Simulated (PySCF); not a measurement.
Al(Cl)3(HOMe) (CH4AlCl3O), SMILES CO.[Al]([Cl])([Cl])[Cl] (of its parts, which are bonded in the computed structure), neutral, multiplicity 1.

Geometry: B3LYP-D3(BJ)/def2-SVP. The structure was generated by enumeration; whether it is a known compound was not checked.

Vertical ionisation energy (IE) and electron affinity (EA) in eV. Rows of orbital energies are one-electron estimates. Where ΔSCF, EOM or ADC give a negative EA the extra electron is unbound and the value depends on the basis.

| level | IE | EA |
|---|---|---|
| −ε(HOMO), −ε(LUMO), M06-2X/def2-TZVP (PySCF) | ___ | ___ |
| −ε(HOMO), −ε(LUMO), PBE/def2-TZVP (PySCF) | 7.16 | 1.38 |

Complete the blanks. (An estimate is asked for; the answer gives what the named calculation found.)


- −ε(HOMO), −ε(LUMO), M06-2X/def2-TZVP (PySCF), IE: 9.91
- −ε(HOMO), −ε(LUMO), M06-2X/def2-TZVP (PySCF), EA: -0.17
